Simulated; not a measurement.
trans-Mn(MeOH)2(malonaldehydate)2 (C₈H₁₄MnO₆), relaxed as a sextet with UKS r2SCAN-D4/def2-SVP, starting from the GFN2-xTB geometry. Force threshold 0.03 eV/Å.

Start:

```csv
atom,x (Å),y (Å),z (Å)
Mn1,0.185,0.124,-0.059
O2,2.589,0.202,0.576
C3,3.325,-0.741,-0.192
H4,2.522,-0.132,1.482
H5,4.352,-0.815,0.181
H6,3.334,-0.370,-1.216
H7,2.853,-1.728,-0.171
O8,-2.222,0.535,-0.576
C9,-3.134,0.323,0.489
H10,-2.397,-0.112,-1.275
H11,-4.160,0.517,0.158
H12,-2.865,1.033,1.271
H13,-3.064,-0.695,0.885
O14,0.974,1.001,-1.828
C15,1.064,2.233,-2.029
C16,0.703,3.287,-1.188
C17,0.150,3.152,0.088
O18,-0.133,2.107,0.712
H19,1.490,2.534,-3.003
H20,0.869,4.289,-1.551
H21,-0.065,4.103,0.609
O22,0.427,-1.244,1.603
C23,-0.257,-2.262,1.888
C24,-1.007,-3.042,1.008
C25,-1.178,-2.717,-0.339
O26,-0.670,-1.758,-0.971
H27,-0.282,-2.559,2.951
H28,-1.530,-3.900,1.399
H29,-1.873,-3.365,-0.904
```

```tsv
step	energy (eV)	largest force component (eV/Å)	SCF passes
1	-52098.9173	1.064	25
2	-52099.1798	0.575	27
3	-52099.1895	0.902	27
4	-52099.2398	0.249	25
5	-52099.2570	0.108	27
6	-52099.2711	0.126	27
7	-52099.2800	0.221	26
8	-52099.2874	0.266	22
9	-52099.2975	0.208	22
10	-52099.3027	0.242	23
11 (rejected)	-52099.3019	0.296	22
12	-52099.3107	0.099	23
13	-52099.3151	0.071	22
14	-52099.3168	0.080	22
15	-52099.3178	0.065	22
16	-52099.3185	0.035	22
17	-52099.3188	0.020	23
```

Force components are those of the run's own axes.

End:

Cartesian coordinates in Å:
```
Mn 0.072 0.220 -0.071
O 2.166 -0.329 0.518
C 3.009 -0.992 -0.421
H 2.100 -0.849 1.333
H 4.057 -0.994 -0.077
H 2.933 -0.424 -1.357
H 2.674 -2.026 -0.610
O -2.138 0.227 -0.479
C -3.052 0.582 0.554
H -2.377 -0.632 -0.856
H -4.048 0.809 0.138
H -2.643 1.481 1.033
H -3.139 -0.213 1.314
O 0.952 1.107 -1.758
C 1.098 2.343 -1.967
C 0.708 3.405 -1.131
C 0.076 3.241 0.115
O -0.238 2.157 0.681
H 1.591 2.630 -2.924
H 0.910 4.424 -1.471
H -0.175 4.178 0.664
O -0.279 -0.784 1.802
C -0.584 -1.995 1.977
C -0.693 -3.002 0.999
C -0.476 -2.804 -0.379
O -0.179 -1.727 -0.963
H -0.783 -2.314 3.027
H -0.956 -4.010 1.333
H -0.584 -3.709 -1.022
```

By distances, no bond broke or formed. The bond that changes most is Mn1–O8, from 2.50 to 2.25 Å (atoms count from 1).

No frequencies were taken in this run, so the end may be a saddle point.

Run time 62 s (2 threads of AMD EPYC 7R13 on a shared host and a share (18 GiB) of an NVIDIA H100 80GB HBM3).
